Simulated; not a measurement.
Which isomer of CH3FTe gives these data?

These gas-phase data were calculated for one isomer of CH3FTe at BLYP-D3(BJ)/def2-SVP (harmonic, unscaled wavenumbers; equilibrium rotational constants with average atomic masses):

| Property | Result |
| --- | --- |
| rotational constants | 8.682, 6.042, 3.649 GHz |
| all wavenumbers above 1500 cm⁻¹ | 3106, 3081, 2974 |

Candidates:

(1) `FC[TeH]`, a singlet
(2) `C[Te]F`, a singlet

Question: Which candidate do the data belong to?

Answer: Candidate (2). 3 modes lie between 2750 and 3290 cm⁻¹, one for each C–H bond, while (1) has 2.

The same quantities for all candidates:

|  | rotational constants (GHz) | wavenumbers above 1500 cm⁻¹ | E above the lowest, BLYP-D3(BJ)/def2-SVP (kcal/mol) |
| --- | --- | --- | --- |
| (1) | 32, 2.598, 2.507 | 3050, 2971, 2021 | 6.5 |
| (2) | 8.682, 6.042, 3.649 | 3106, 3081, 2974 | 0.0 |

Each candidate is one conformer. Atoms past krypton carry core potentials. Programs: an electronic-structure code.

Timing: 4 timed runs behind this (inputs of 6 atoms) took 20 to 71 s of wall time each, on one thread of AMD EPYC (Zen 3). The hosts were shared with other jobs. The program was a development build.
